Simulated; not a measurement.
Start from `Fc1c(F)c(F)c(F)c(F)c1F` and change one atom or group to get `Cc1c(F)c(F)c(F)c(F)c1F`.

PBE0-D4/def2-TZVP geometries, multiplicity 1.

```
                                        property  `Fc1c(F)c(F)c(F)c(F)c1F`
             HOMO energy (B3LYP/def2-TZVPP) / eV                     -7.69
             LUMO energy (B3LYP/def2-TZVPP) / eV                     -1.12
           HOMO–LUMO gap (B3LYP/def2-TZVPP) / eV                      6.57
size of the dipole moment (B3LYP/def2-TZVPP) / D                      0.00
               HOMO energy (PBE/def2-TZVPP) / eV                     -6.59
         HOMO–LUMO gap (ωB97M-V/def2-TZVPP) / eV                     11.21
```

**Question.** What does the change do to each property? (An estimate is asked.)

**Answer.** The program gave:
```csv
property,`Cc1c(F)c(F)c(F)c(F)c1F`,shift
HOMO energy (B3LYP/def2-TZVPP) / eV,-7.29,0.40
LUMO energy (B3LYP/def2-TZVPP) / eV,-0.95,0.17
HOMO–LUMO gap (B3LYP/def2-TZVPP) / eV,6.33,-0.24
size of the dipole moment (B3LYP/def2-TZVPP) / D,2.05,2.05
HOMO energy (PBE/def2-TZVPP) / eV,-6.22,0.37
HOMO–LUMO gap (ωB97M-V/def2-TZVPP) / eV,10.90,-0.31
```

With PBE0 the HOMO rises by 0.40 eV and the LUMO rises by 0.14 eV, so the gap narrows by about 0.26 eV. PBE moves the HOMO by 0.37 eV and ωB97M-V by 0.40 eV.

Positive LUMOs are unbound, so they and the gaps depend on the basis.

B3LYP here is the variant with VWN-RPA as its local correlation; programs differ in this.

Wall times of runs on species here (12 to 15 atoms): PBE0-D4/def2-TZVPP single point (2 runs), 2.3 to 4 s each; B97M-V/def2-TZVPP single point (2 runs), 3.4 to 7 s each; PBE0-D4/def2-TZVP relaxation (2 runs), 8 to 16 s each; PBE0-D4/def2-TZVP vibrational analysis (2 runs), 2.8 to 3.7 min each. They ran on one NVIDIA H100 GPU, with 2 to 4 threads of AMD EPYC 7R13. The hosts and some GPUs were shared with other jobs. The program was a development build.
